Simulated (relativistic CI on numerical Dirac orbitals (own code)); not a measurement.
**Calculated levels, Es⁵³⁺**

Computed by Dirac-Coulomb-Breit CI, separate exchange-only KLI orbitals for each configuration, QED by a radiative potential, unscaled Slater integrals (own radial code, finite nucleus).

Configuration list (outside the closed core [Ar] 3d10): 4s²4p⁶4d¹⁰, 4s²4p⁶4d⁹4f, 4s²4p⁵4d¹⁰4f, 4s4p⁶4d¹⁰4f, 4s²4p⁶4d⁹5s, 4s²4p⁶4d⁹5p, 4s²4p⁶4d⁹5d, 4s²4p⁵4d¹⁰5s, 4s²4p⁶4d⁹5f, 4s²4p⁵4d¹⁰5p, 4s²4p⁶4d⁹5g, 4s²4p⁶4d⁹6s, 4s²4p⁵4d¹⁰5d, 4s4p⁶4d¹⁰5s, 4s²4p⁶4d⁹6p, 4s²4p⁵4d¹⁰5f, 4s²4p⁶4d⁹6d, 4p⁶4d¹⁰4f², 4p⁶4d⁹4f³, 4p⁵4d¹⁰4f³, 4p⁶4d⁹4f²5s, 4p⁶4d⁹4f²5p, 4p⁶4d⁹4f²5d. Double excitations out of closed p, d and f shells are left out; levels of such configurations are missing from the list, as are those of other unlisted configurations, and high levels can miss mixing partners. These lack a partner that the ground configuration has and come out too high: 4s²4p⁵4d¹⁰5s, 4s²4p⁶4d⁹5f, 4s²4p⁵4d¹⁰5p, 4s²4p⁶4d⁹5g, 4s²4p⁶4d⁹6s.

```csv
No.,Configuration,Term,J,E (eV),%,Landé g,Lifetime (s),jj configuration (%)
1,4s²4p⁶4d¹⁰,¹S,0,0.000,100,,,closed (100)
2,4s²4p⁶4d⁹4f,³P°,0,312.751,100,,,4d5/2^5 4f5/2 (100)
3,4s²4p⁶4d⁹4f,³P°,1,318.121,71,1.201,6.13e-10,4d5/2^5 4f5/2 (94)
4,4s²4p⁶4d⁹4f,³H°,5,323.495,54,1.018,,4d5/2^5 4f5/2 (100)
5,4s²4p⁶4d⁹4f,³D°,2,324.928,53,1.074,1.70e-04,4d5/2^5 4f5/2 (98)
6,4s²4p⁶4d⁹4f,³F°,3,329.139,56,1.052,2.03e-03,4d5/2^5 4f5/2 (98)
7,4s²4p⁶4d⁹4f,³G°,4,330.043,50,1.019,1.32e-03,4d5/2^5 4f5/2 (100)
8,4s²4p⁶4d⁹4f,³H°,6,344.241,100,1.159,1.76e-05,4d5/2^5 4f7/2 (100)
9,4s²4p⁶4d⁹4f,¹D°,2,345.914,51,1.113,2.44e-06,4d5/2^5 4f7/2 (98)
10,4s²4p⁶4d⁹4f,³F°,4,352.116,66,1.151,1.26e-05,4d5/2^5 4f7/2 (100)
11,4s²4p⁶4d⁹4f,³G°,5,354.792,81,1.155,1.00e-05,4d5/2^5 4f7/2 (100)
12,4s²4p⁶4d⁹4f,³D°,3,355.895,47,1.126,6.78e-06,4d5/2^5 4f7/2 (98)
13,4s²4p⁶4d⁹4f,³D°,1,367.776,61,0.816,1.19e-12,4d5/2^5 4f7/2 (70)
14,4s²4p⁶4d⁹4f,³H°,4,401.312,82,0.829,2.56e-07,4d3/2^3 4d5/2^6 4f5/2 (99)
15,4s²4p⁶4d⁹4f,³F°,2,404.694,49,0.872,2.47e-07,4d3/2^3 4d5/2^6 4f5/2 (98)
16,4s²4p⁶4d⁹4f,³G°,3,412.619,69,0.825,2.32e-07,4d3/2^3 4d5/2^6 4f5/2 (99)
17,4s²4p⁶4d⁹4f,³P°,2,422.613,43,1.243,2.69e-07,4d3/2^3 4d5/2^6 4f7/2 (98)
18,4s²4p⁶4d⁹4f,³H°,5,427.361,44,1.035,2.26e-07,4d3/2^3 4d5/2^6 4f7/2 (100)
19,4s²4p⁶4d⁹4f,³F°,3,431.931,40,1.131,2.31e-07,4d3/2^3 4d5/2^6 4f7/2 (99)
20,4s²4p⁶4d⁹4f,³G°,4,433.491,47,1.066,2.34e-07,4d3/2^3 4d5/2^6 4f7/2 (100)
21,4s²4p⁶4d⁹4f,¹P°,1,454.086,87,0.959,9.34e-14,4d3/2^3 4d5/2^6 4f5/2 (75)
22,4s²4p⁵4d¹⁰4f,³D,1,694.430,100,0.492,3.54e-13,4p3/2^3 4f5/2 (100)
23,4s²4p⁵4d¹⁰4f,³G,4,701.798,55,1.028,3.39e-13,4p3/2^3 4f5/2 (100)
24,4s²4p⁵4d¹⁰4f,³D,2,702.367,60,0.961,3.45e-13,4p3/2^3 4f5/2 (93)
25,4s²4p⁵4d¹⁰4f,³F,3,706.677,52,0.994,3.38e-13,4p3/2^3 4f5/2 (100)
26,4s²4p⁵4d¹⁰4f,³G,5,722.202,100,1.192,3.42e-13,4p3/2^3 4f7/2 (100)
27,4s²4p⁵4d¹⁰4f,¹F,3,727.149,45,1.130,3.46e-13,4p3/2^3 4f7/2 (100)
28,4s²4p⁵4d¹⁰4f,³F,4,732.287,70,1.170,3.35e-13,4p3/2^3 4f7/2 (100)
29,4s²4p⁵4d¹⁰4f,¹D,2,734.271,64,0.971,3.58e-13,4p3/2^3 4f7/2 (93)
30,4s²4p⁶4d⁹5s,³D,3,928.610,100,1.325,1.68e-08,4d5/2^5 5s (100)
```

Energies count from the lowest computed level; ° marks odd parity; lifetimes are radiative, by E1, M1, E2, M2, E3 decay to levels of this space only; some are left blank where a channel outside the calculation adds to the decay or the decay crosses a small, uncertain gap. Filled j subshells are mostly left out of the jj labels.

The mean weight of the leading LS term, summed over parents, in these 30 levels is 67 %, and that of the leading jj configuration (from the same eigenvectors) 97 %, so jj coupling describes them better and the LS labels are nominal.

At this charge energies of transitions that change n are usually good to better than 1 %, and those within a shell (Δn = 0) to a few per cent.

LS names give the leading component of a level, which can be under half, so a name can repeat, a term be missing and a line seem to break the LS rules.

Time and hardware: the calculation behind this took 2.6 s on one thread of Intel Xeon 6975P-C (Granite Rapids). The host was shared with other jobs.
